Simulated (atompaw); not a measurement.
## An all-electron radial function and its pseudo partner (Cf)

Columns: radius, all-electron u(r) and pseudo u(r) of the 7p shell (level -0.99 eV) of californium in the configuration [Xe] 4f14 5d10 5f9.5 6s2 6p6 6d0.5 7s2 7p0; PBEsol, scalar-relativistic, PAW (atompaw) scheme, atompaw 4.2.0.5.

```csv
r (bohr),all-electron,pseudo
0.115,0.0462,-0.0014
0.231,-0.0705,-0.0057
0.346,-0.0057,-0.0124
0.462,0.0868,-0.0213
0.577,0.1000,-0.0314
0.692,0.0507,-0.0421
0.808,-0.0220,-0.0527
0.923,-0.0891,-0.0621
1.038,-0.1385,-0.0695
1.154,-0.1674,-0.0742
1.269,-0.1770,-0.0753
1.385,-0.1709,-0.0723
1.500,-0.1529,-0.0649
1.615,-0.1263,-0.0529
1.731,-0.0938,-0.0362
1.846,-0.0579,-0.0154
1.962,-0.0199,0.0094
2.077,0.0182,0.0371
2.192,0.0561,0.0672
2.308,0.0932,0.0991
2.423,0.1285,0.1312
2.538,0.1621,0.1631
2.654,0.1940,0.1943
2.769,0.2236,0.2236
2.885,0.2514,0.2514
3.000,0.2768,0.2768
```

(1) How many radial nodes do the two functions have?

(2) Is the pseudo-wave norm-conserving?

## Answers

(1) The all-electron 7p function has n − l − 1 = 5 (the table is too coarse to show those close to the nucleus); the pseudo-wave has 1, since 1 lower shell of the same l stays in the valence.

(2) No, it belongs to a PAW set: the norm inside the radius is not constrained, and the difference is carried by the augmentation charge.

The atompaw run behind this needed 14 s of wall time on one thread (processor not recorded).
